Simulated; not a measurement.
A relaxation, step by step

CH₇FOSi, closed shell, PBE0-D4/def2-TZVP. Settings:

```yaml
hamiltonian: {xc: pbe0, dispersion: d4}
relax: {f_tol: 0.005, max_steps: 200}
```

Start, a step off a saddle point along its unstable mode:

```xyz
11
angstrom
Si -0.2482 0.3249 -0.6851
O 0.9695 1.0528 0.7036
H 0.3284 -0.4723 -1.8000
H -1.5935 0.9446 -0.7128
C -0.6205 -1.1554 0.5272
H 1.2593 1.6050 0.1007
F 0.4145 1.7028 -1.3944
H 1.6973 0.4910 0.9947
H 0.2267 -1.8234 0.7460
H -1.3671 -1.7984 0.0297
H -1.0664 -0.8714 1.4904
```

```csv
step,energy less the last (meV),largest force component (eV/Å)
1,1626.5,5.246
5,908.1,0.902
9,143.7,0.578
13,43.5,0.433
17 (rejected trial),22.9,0.708
21 (rejected trial),41.5,1.507
25,12.8,0.128
29,10.8,0.060
33,9.4,0.020
37,7.7,0.051
41,5.8,0.075
45 (rejected trial),29.9,1.459
49,1.3,0.043
53,0.3,0.034
57,0.0,0.033
59,0.0,0.002
```

Step 5, positions (Å) and forces (eV/Å):

| atom | x | y | z | Fx | Fy | Fz |
| --- | --- | --- | --- | --- | --- | --- |
| Si1 | -0.393 | 0.254 | -0.849 | 0.054 | 0.584 | -0.610 |
| O2 | 1.025 | 1.061 | 0.814 | 0.744 | 0.201 | 0.101 |
| H3 | 0.021 | -0.596 | -2.007 | -0.140 | 0.074 | -0.041 |
| H4 | -1.783 | 0.797 | -0.862 | 0.086 | -0.050 | -0.110 |
| C5 | -0.555 | -1.089 | 0.475 | 0.242 | 0.167 | 0.183 |
| H6 | 1.630 | 1.670 | 0.344 | -0.442 | -0.583 | 0.458 |
| F7 | 0.381 | 1.654 | -1.396 | -0.364 | -0.902 | 0.476 |
| H8 | 1.536 | 0.413 | 1.327 | -0.151 | 0.453 | -0.300 |
| H9 | 0.355 | -1.681 | 0.625 | -0.046 | 0.025 | -0.033 |
| H10 | -1.321 | -1.769 | 0.084 | 0.016 | 0.052 | -0.028 |
| H11 | -0.895 | -0.714 | 1.446 | 0.003 | -0.021 | -0.096 |

Step 49, positions (Å) and forces (eV/Å):

```tsv
atom	x	y	z	Fx	Fy	Fz
Si1	-0.618	0.046	-1.127	0.013	0.018	0.002
O2	1.389	1.158	1.562	0.007	-0.016	-0.037
H3	-0.922	-0.522	-2.465	-0.001	-0.001	0.001
H4	-1.568	1.143	-0.821	0.001	-0.001	0.001
C5	-0.579	-1.242	0.197	0.005	-0.009	-0.005
H6	1.571	1.175	0.616	-0.009	0.012	0.043
F7	0.847	0.725	-1.253	-0.013	-0.015	-0.002
H8	1.602	2.037	1.880	0.000	0.008	-0.006
H9	0.118	-2.045	-0.055	-0.003	0.000	0.001
H10	-1.573	-1.681	0.324	0.003	0.003	0.001
H11	-0.268	-0.794	1.144	-0.004	0.001	0.001
```

Step 57, positions (Å) and forces (eV/Å):

```
atom       x       y       z      Fx      Fy      Fz
 Si1  -0.567   0.056  -1.084   0.002   0.002   0.000
  O2   1.347   1.198   1.531   0.000   0.030   0.008
  H3  -0.996  -0.432  -2.419   0.001   0.000   0.001
  H4  -1.399   1.218  -0.687   0.001  -0.001   0.000
  C5  -0.571  -1.283   0.190   0.001   0.000  -0.001
  H6   1.620   1.179   0.608  -0.001   0.003   0.004
  F7   0.941   0.609  -1.278  -0.003  -0.001   0.000
  H8   1.355   2.125   1.778   0.000  -0.033  -0.012
  H9   0.055  -2.124  -0.118  -0.001   0.001   0.001
 H10  -1.589  -1.654   0.340   0.001   0.000   0.000
 H11  -0.196  -0.892   1.139  -0.001  -0.001   0.000
```

Last step (59):

Si1  (-0.563, 0.057, -1.080)
O2  (1.343, 1.201, 1.528)
H3  (-1.001, -0.426, -2.415)
H4  (-1.388, 1.222, -0.678)
C5  (-0.570, -1.285, 0.190)
H6  (1.624, 1.178, 0.608)
F7  (0.947, 0.602, -1.279)
H8  (1.339, 2.130, 1.769)
H9  (0.051, -2.128, -0.122)
H10  (-1.589, -1.653, 0.341)
H11  (-0.193, -0.899, 1.139)
(Å)

The run took about 120 s on 4 CPU threads of an Arm Neoverse V1 (shared host).
